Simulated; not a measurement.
Species: the uranium ion U74+. Configuration: [Ar]. All-electron calculation, non-relativistic Kohn-Sham, PBE, spin-polarised, spherical densities, point nucleus; relativity is left out, which matters for an element this heavy. Program: a radial shooting solver on a logarithmic mesh with Libxc functionals.

Unscreened Slater integrals over Kohn-Sham orbitals (hartree). They are taken over the spin-up orbitals.

F0(3p,3p): 5.9645
F2(3p,3p): 3.0005
F0(3p,3s): 5.7622
G1(3p,3s): 3.6354
F0(3p,2p): 7.8429
F2(3p,2p): 2.0703
G0(3p,2p): 0.80337
G2(3p,2p): 0.90225
F0(3p,2s): 7.5502
G1(3p,2s): 0.66508
F0(3s,3s): 5.6009
F0(3s,2p): 7.3333
G1(3s,2p): 0.77221
F0(3s,2s): 7.1336
G0(3s,2s): 0.61156
F0(2p,2p): 15.834
F2(2p,2p): 7.6142
F0(2p,2s): 14.234
G1(2p,2s): 7.8659
F0(2s,2s): 13.254

The run behind this needed 0.09 s (wall time) on one thread (processor not recorded).
